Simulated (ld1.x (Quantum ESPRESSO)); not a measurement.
## PBE TM dataset for francium, scalar-relativistic all-electron reference.

| Property | Result |
| --- | --- |
| Element | Fr (Z = 87) |
| Generator | ld1.x (Quantum ESPRESSO) 7.5 |
| Type | norm-conserving Troullier–Martins (Kleinman–Bylander form) |
| Functional | PBE |
| Relativity | scalar-relativistic |
| Frozen core | [Xe] 4f14 5d10 |
| Valence charge | 9 |
| Reference configuration | 6s2 6p6 6d0 7s0 7p0 (charge +1) |
| Partial waves | 6s (bound): rc 1.95 bohr; 6d (bound, empty): rc 3.60 bohr; 6p (bound): rc 3.50 bohr |
| Local potential | the p channel |
| Core correction | a·sin(br)/r model core inside 1.80 bohr |

Poles of the logarithmic derivatives, all-electron (AE) and pseudo (PS). s: poles at -2.5, 1.0 (AE) and -2.5, -0.7, 1.5 (PS) Ry. p: poles at -1.2, 2.1 (AE) and -1.2, 1.6 (PS) Ry. d: poles at 0.3, 3.8 (AE) and 0.3, 3.2 (PS) Ry. Test radius 3.92 bohr.

* Cutoffs needed: 35 Ry and 60 Ry (the cutoffs (Ry, on a coarse ladder) from which the occupation-weighted sum of valence levels, in a spherical-Bessel basis at the reference potential, stays within 10 and 1 mRy of its value at 400 Ry)
* Ghost test: ghost state, extra bound levels that the all-electron valence spectrum of the same l lacks: s at -11.0 eV; a true bound ghost makes a file unfit for plane-wave use (spherical-Bessel basis up to 400 Ry, 20 bohr box)
* Configuration tests: 6 of 7 tests not solved or not reliable; not counted: 6s2 6p5 6d0 7s1 7p0 (solver errors, printed error -2.3 eV); 6s1 6p6 6d0 7s1 7p0 (solver errors, printed error -2.3 eV); 6s2 6p6 6d0 7s1 7p0 (solver errors, printed error -1.9 eV); 3 more

The run behind this needed 2.1 s on one thread (processor not recorded).
